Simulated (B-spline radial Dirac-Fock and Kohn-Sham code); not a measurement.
## Magnetic form factor of the 4f shell of Es⁴⁷⁺

System: the Es⁴⁷⁺ ion, configuration [Kr] 4d10 4f6.

These are calculated numbers from a radial finite-basis atomic code; the model is configuration-average Dirac-Fock orbitals. ⟨j_K⟩ is the integral of the 4f radial density with the spherical Bessel function j_K(4πsr), s = sin θ/λ.

| s (Å⁻¹) | ⟨j0⟩ | ⟨j2⟩ | ⟨j4⟩ | ⟨j6⟩ |
| --- | --- | --- | --- | --- |
| 0 | 1.0000 | 0.0000 | 0.0000 | 0.0000 |
| 0.05 | 0.9984 | 0.0006 | 0.0000 | 0.0000 |
| 0.1 | 0.9936 | 0.0025 | 0.0000 | 0.0000 |
| 0.15 | 0.9857 | 0.0057 | 0.0000 | 0.0000 |
| 0.2 | 0.9747 | 0.0100 | 0.0000 | 0.0000 |
| 0.25 | 0.9608 | 0.0155 | 0.0001 | 0.0000 |
| 0.3 | 0.9440 | 0.0221 | 0.0002 | 0.0000 |
| 0.35 | 0.9246 | 0.0297 | 0.0004 | 0.0000 |
| 0.4 | 0.9026 | 0.0382 | 0.0006 | 0.0000 |
| 0.45 | 0.8782 | 0.0474 | 0.0009 | 0.0000 |
| 0.5 | 0.8518 | 0.0574 | 0.0014 | 0.0000 |
| 0.6 | 0.7933 | 0.0788 | 0.0028 | 0.0001 |
| 0.7 | 0.7291 | 0.1015 | 0.0049 | 0.0001 |
| 0.8 | 0.6610 | 0.1245 | 0.0079 | 0.0003 |
| 0.9 | 0.5908 | 0.1468 | 0.0118 | 0.0006 |
| 1 | 0.5204 | 0.1675 | 0.0167 | 0.0010 |
| 1.1 | 0.4513 | 0.1860 | 0.0226 | 0.0017 |
| 1.2 | 0.3849 | 0.2018 | 0.0294 | 0.0026 |
| 1.4 | 0.2644 | 0.2235 | 0.0451 | 0.0055 |
| 1.6 | 0.1646 | 0.2318 | 0.0622 | 0.0098 |

Radial moments of the shell: ⟨r²⟩ = 0.08671, ⟨r⁴⟩ = 0.01194, ⟨r⁶⟩ = 0.002400 in powers of bohr.
